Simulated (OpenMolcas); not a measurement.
**Rn6+: effect of the IPEA shift**

| Quantity | Value |
| --- | --- |
| Program | OpenMolcas 26.06 |
| Basis | ANO-RCC-VTZP [8s7p5d3f2g] |
| Scalar Hamiltonian | DKH2, point nucleus |
| Active space | 2 electrons in 8 orbitals (6s 6p 7s 7p) |
| State averaging | 2S+1 = 3 even, 3 roots; 2S+1 = 1 even, 7 roots; 2S+1 = 3 odd, 3 roots; 2S+1 = 1 odd, 3 roots |
| Spin-orbit coupling | state interaction with AMFI integrals over the reference wave functions, term energies averaged over their components |

Methods on the same reference wave functions:
A. CASSCF
B. MS-CASPT2, IPEA 0 Eh, imaginary shift 0.1 Eh (closed shells correlated: 5d)
C. MS-CASPT2, IPEA 0.25 Eh, imaginary shift 0.1 Eh (closed shells correlated: 5d)

Energies in cm-1 above 6s2 1S0.

```tsv
Level	A	B	C
6s2 1S0	0.0	0.0	0.0
6s 6p 3P* 0	101406	107520	107620
6s 6p 3P* 1	110065	114370	114540
6s 6p 3P* 2	143972	150080	150190
6s 6p 1P* 1	179838	170170	170660
6p2 3P0	247270	247180	247590
6p2 3P1	277862	279760	280170
6p2 1D2 [51 %]	285430	279960	280840
```

Between B and C the level of the table that moves most is 6p2 1D2 [51 %], by 890 cm-1 (lowest in B, highest in C). Moves below CASPT2's spread within the term are not significant.

The lowest spin-free term lies below A's lowest term by 0.411 hartree in B, 0.409 hartree in C.

Term energies are means over components that CASPT2 splits; among the terms shown or strongly mixed into the levels shown the widest spread is 58 cm-1 (6p2 1D, C). Over all roots computed the reference weight is 0.86 to 0.95 in B, 0.87 to 0.95 in C; the roots of lowest weight are the least certain, and an intruder state may touch them. Active for correlation alone: 7p 7s; no level in the range computed is led by a configuration that fills them, so any true level of that kind is missing. The ¹D term of p² mixes with s d, which this space lacks. Spin-orbit splittings of 6p shells tend to come out small when the coupling is added on scalar orbitals. Levels of configurations outside the active space are missing. Levels that lie high or do not pair safely by name in every column are left out.

A share in square brackets marks a mixed level and gives the weight of the term that names it, the lowest over the columns. * marks odd parity.

Time and hardware: 3 timed runs behind this took 6.3 to 23 s of wall time each, on one thread (processor not recorded).
